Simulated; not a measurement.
Species: In II. Configuration: [Kr] 4d10 5s2. Calculated with a radial shooting solver on a logarithmic mesh with Libxc functionals: Dirac Kohn-Sham, PBE, spin-unpolarised, spherical densities, finite nucleus; Fermi nuclear charge, rms radius 4.6156 fm.

Unscreened Slater integrals over Kohn-Sham orbitals (hartree). Large and small components are both included.

integral,value
"F0(5s1/2,5s1/2)",0.36340
"F0(5s1/2,4d5/2)",0.44650
"G2(5s1/2,4d5/2)",0.066105
"F0(5s1/2,4d3/2)",0.44737
"G2(5s1/2,4d3/2)",0.063743
"F0(5s1/2,4p3/2)",0.45934
"G1(5s1/2,4p3/2)",0.028139
"F0(4d5/2,4d5/2)",0.76680
"F2(4d5/2,4d5/2)",0.38066
"F4(4d5/2,4d5/2)",0.24891
"F0(4d5/2,4d3/2)",0.77202
"F2(4d5/2,4d3/2)",0.38332
"G2(4d5/2,4d3/2)",0.38306
"G4(4d5/2,4d3/2)",0.25057
"F0(4d5/2,4p3/2)",0.85066
"F2(4d5/2,4p3/2)",0.42169
"G1(4d5/2,4p3/2)",0.53339
"G3(4d5/2,4p3/2)",0.32662
"F0(4d3/2,4d3/2)",0.77736
"F2(4d3/2,4d3/2)",0.38611
"F0(4d3/2,4p3/2)",0.85770
"F2(4d3/2,4p3/2)",0.42670
"G1(4d3/2,4p3/2)",0.54082
"G3(4d3/2,4p3/2)",0.33139
"F0(4p3/2,4p3/2)",0.96581
"F2(4p3/2,4p3/2)",0.50574

Timing: the calculation behind this needed 0.15 s of wall time on one thread of Arm Neoverse N1. The host was shared with other jobs.
